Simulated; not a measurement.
Reaction (cleavage of the B–Si bond): `NB[SiH2]N` + `N=CO` → `NB/N=C/O` + `N[SiH3]`

Calculated with an electronic-structure code (gas phase, PBE0-D4/def2-TZVP geometries, no zero-point term in ΔE). CBS: MP2 limit from def2 TZ/QZ plus the TZ coupled-cluster correction, frozen cores. This one scheme is used for every species. Functionals use def2-TZVPP. Each species was taken in one conformer, which may not be the lowest.

```tsv
level	ΔE (kcal/mol)
BHLYP-D4	-24.7
MP2/def2-SVP	-26.9
```

(1) What does CCSD(T)/CBS give? (An estimate is asked.)

(2) What do rigid-rotor, harmonic-oscillator terms from PBE0-D4/def2-TZVP frequencies (298.15 K, 1 bar) make of the CCSD(T)/CBS value? (Best estimate.)

Largest T1 diagnostic among the species: 0.015.

Answers

(1) The program gave: -22.1 kcal/mol. The listed levels differ from it by -2.6, -4.8 kcal/mol.

(2) The calculation gave: ΔZPE = -1.3 kcal/mol, ΔH = -23.6 kcal/mol, ΔS = -14 J/(mol·K), ΔG = -22.6 kcal/mol.

From BLYP to BHLYP (50 % exact exchange), in def2-TZVPP and without D4, ΔE moves by −2.5 kcal/mol. Leaving LDA and LC-ωPBE aside and taking each functional with its dispersion term where it has one, the values, not all of them listed here, spread over 4.4 kcal/mol, from BHLYP-D4 to revPBE-D4. LDA lies −2.1 kcal/mol from PBE without D4.

CCSD(T)/CBS has its own doubt, a few kJ/mol and more with outer-core shells, so smaller differences from it don't rank the levels.

Wall times of runs on species here (6 to 11 atoms): revPBE-D4/def2-TZVPP single point (4 runs), 0.55 to 2.5 s each; PBE-D4/def2-TZVPP single point (4 runs), 0.65 to 3.2 s each; BHLYP-D4/def2-TZVPP single point (4 runs), 0.7 to 3.6 s each; CCSD(T)/def2-TZVPP single point (4 runs), 3.6 s to 5.9 min each. They ran on 2 to 4 threads of Arm Neoverse V1 or Arm Neoverse V2. The hosts were shared with other jobs. The program was a development build.
